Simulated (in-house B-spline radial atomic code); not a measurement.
Response and correlation along the 60-electron series, closed shell [Kr] 4d10 4f14; the second-order energy is extrapolated in partial waves. Computed with a B-spline radial code for spherical atoms: relativistic RPA and second-order many-body perturbation theory on Dirac-Hartree-Fock.

```
  ion   Z  dipole polarisability (bohr³)  quadrupole polarisability (bohr⁵)  ratio of RPA to uncoupled dipole  second order correlation energy (Eh)  C6 of two such ions (Eh bohr⁶)
Po24+  84                       0.065229                           0.024286                           0.95037                               -4.2178                        0.060746
At25+  85                              ?                                  ?                                 ?                                     ?                               ?
Rn26+  86                       0.052623                           0.017136                           0.94999                                -4.223                        0.045021
Fr27+  87                       0.047555                           0.014559                           0.94986                               -4.2263                        0.039057
Ra28+  88                              ?                                  ?                                 ?                                     ?                               ?
Ac29+  89                       0.039247                           0.010713                            0.9497                               -4.2343                        0.029793
```

Problem. Fill in the row of At25+.

Solution. dipole polarisability (bohr³): 0.058462; quadrupole polarisability (bohr⁵): 0.020317; ratio of RPA to uncoupled dipole: 0.95015; second order correlation energy (Eh): -4.2202; C6 of two such ions (Eh bohr⁶): 0.052155.

Problem. Fill in the row of Ra28+.

Solution. dipole polarisability (bohr³): 0.04313; quadrupole polarisability (bohr⁵): 0.012452; ratio of RPA to uncoupled dipole: 0.94976; second order correlation energy (Eh): -4.2301; C6 of two such ions (Eh bohr⁶): 0.034039.

Problem. How fast does the dipole polarisability fall along the series?

Solution. From 0.06523 to 0.03925 bohr³; a fit of its logarithm against log Z from Z = 84 to 89 has slope -8.78.

Time and hardware: 6 timed runs behind this needed 12 to 56 s of wall time each (median 14 s), on one thread (processor not recorded).
